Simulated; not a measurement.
Values are calculated unless marked as measured or tabulated.
How relativity changes the ionisation of the einsteinium ion Es92+ ([He] 2s2 2p3) to Es93+ ([He] 2s2 2p2). Spin-unpolarised spherical Kohn-Sham, LDA (Slater exchange, Perdew-Wang correlation), point nucleus unless stated (finite: rms radius 5.8505 fm), a radial shooting solver on a logarithmic mesh with Libxc functionals. A level marked "c x" has the speed of light scaled by that factor and shares open shells by 2j + 1; other Dirac levels either fill j = l - 1/2 first or share by 2j + 1.

level	E(Es92+) (hartree)	E(Es93+) (hartree)	IE (eV)	HOMO	<r> HOMO (bohr)
non-rel.	-15485.9978	-14369.4272	30383	2p	0.05216
scalar-rel.	-18039.8832	-16842.5030	32582	2p	0.04721
scalar-rel., finite nucleus	-18004.9919	-16807.5557	32584	2p	0.04721
Dirac, 2j+1 shares	-18108.8209	-16888.8118	33198	2p3/2	0.04971
Dirac, low j first	-18325.7980	-17180.9506	31153	2p3/2	0.04978
Dirac, 2j+1 shares, finite nucleus	-18073.5603	-16853.6166	33196	2p3/2	0.04971
Dirac, c x 2	-15990.4874	-14853.1143	30949	2p3/2	0.05155
Dirac, c x 10	-15504.9095	-14387.5499	30405	2p3/2	0.05214

NIST Atomic Spectra Database: 31100 eV (theoretical). The relativistic part of the total energy of Es92+ is -2588 hartree (Dirac, 2j+1 shares, finite nucleus), 17 % of the non-relativistic value. Spin polarisation and multiplet splitting of open shells are left out at every level.

Beside tabulated values, note that relativity, absent from the non-relativistic runs, is large for the heavy elements, and spin-unpolarised runs miss the spin-polarisation part of the exchange energy of open shells, and scalar-relativistic runs lack spin-orbit coupling.

Timing: 16 timed runs behind this took 0.04 to 0.07 s of wall time each (median 0.06 s), on one thread of Arm Neoverse N1. The hosts were shared with other jobs, which can slow a run.
